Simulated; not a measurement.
Reaction (substitution at a C–N bond): `C/N=C(\N)O` + `O[Si]O` → `CO[Si]O` + `N=C(N)O`

Gas-phase electronic energies from the program, PBE0-D4/def2-TZVP geometries. CBS: MP2 limit from def2 TZ/QZ plus the TZ coupled-cluster correction, frozen cores. This one scheme is used for every species. DFT in def2-TZVPP. B3LYP here is the variant with VWN-RPA as its local correlation; programs differ in this. HSE06 is defined as in plane-wave codes. One conformer a species, not always the lowest.

```tsv
level	ΔE (kJ/mol)	difference from CCSD(T)/CBS
LDA (SPW92)	44.7	6.1
PBE-D4	36.8	-1.8
revPBE-D4	37.0	-1.6
BLYP-D4	31.7	-6.9
r2SCAN-D4	36.4	-2.2
B97M-V	34.8	-3.8
PBE0-D4	37.8	-0.8
B3LYP-D4	32.9	-5.7
r2SCANh-D4	36.9	-1.7
r2SCAN0-D4	37.7	-0.9
HSE06-D4	37.7	-0.9
BHLYP-D4	32.7	-5.9
CAM-B3LYP-D4	34.4	-4.2
ωB97X-V	35.0	-3.6
ωB97M-V	36.4	-2.2
B2PLYP	34.4	-4.2
PBE-QIDH	39.3	0.7
PBE	35.8	-2.8
revPBE	32.5	-6.1
BLYP	29.3	-9.3
r2SCAN	36.0	-2.6
PBE0	37.0	-1.6
B3LYP	31.4	-7.2
r2SCANh	36.6	-2.0
r2SCAN0	37.3	-1.3
BHLYP	32.2	-6.4
CAM-B3LYP	33.6	-5.0
LC-ωPBE	37.4	-1.2
HF/def2-SVP	23.7	-14.9
CCSD/def2-SVP	31.2	-7.4
CCSD(T)/def2-SVP	31.8	-6.8
HF/def2-TZVPP	26.6	-12.0
MP2/def2-TZVPP	41.6	3.0
SCS-MP2/def2-TZVPP	36.6	-2.0
CCSD/def2-TZVPP	35.7	-2.9
CCSD(T)/def2-TZVPP	36.8	-1.8
HF/def2-QZVPP	26.2	-12.4
MP2/def2-QZVPP	42.5	3.9
SCS-MP2/def2-QZVPP	37.6	-1.0
HF/CBS(def2)	26.1	-12.5
CCSD(T)/CBS	38.6	0
```

(1) What do rigid-rotor, harmonic-oscillator terms from PBE0-D4/def2-TZVP frequencies (298.15 K, 1 bar) make of the CCSD(T)/CBS value? (An estimate is asked.)

Largest T1 diagnostic among the species: 0.015.

## Answers

(1) The program gave: ΔZPE = +1.0 kJ/mol, ΔH = +40.2 kJ/mol, ΔS = 7 J/(mol·K), ΔG = +38.1 kJ/mol.

Leaving LDA and LC-ωPBE aside and taking each functional with its dispersion term where it has one, the values spread over 7.6 kJ/mol, from BLYP-D4 to PBE-QIDH. LDA lies +8.9 kJ/mol from PBE without D4. In def2-TZVPP, CCSD(T) changes the Hartree–Fock value by +10.2 kJ/mol (the triples alone add +1.0 kJ/mol) and MP2 changes it by +15.0 kJ/mol. At CCSD(T), def2-SVP lies −6.8 kJ/mol from the extrapolated value and def2-TZVPP −1.8 kJ/mol.

CCSD(T)/CBS has its own doubt, a few kJ/mol and more with outer-core shells, so smaller differences from it don't rank the levels.

Wall times of runs on species here (5 to 11 atoms): HSE06-D4/def2-TZVPP single point (2 runs), 0.75 to 2.5 s each on 2 threads; PBE0-D4/def2-TZVPP single point (4 runs), 0.6 to 3 s each on 2 to 4 threads; CAM-B3LYP-D4/def2-TZVPP single point (4 runs), 0.75 to 3.5 s each on 2 to 4 threads; r2SCAN-D4/def2-TZVPP single point (4 runs), 1.2 to 5.5 s each on 2 to 4 threads; MP2/def2-QZVPP single point (3 runs), 15 to 17 s each on 2 to 4 threads; CCSD(T)/def2-QZVPP single point, 2.1 min on 2 threads. They ran on Arm Neoverse V2 or Intel Xeon Platinum 8375C (where recorded). Some hosts were shared, and the program was a development build.
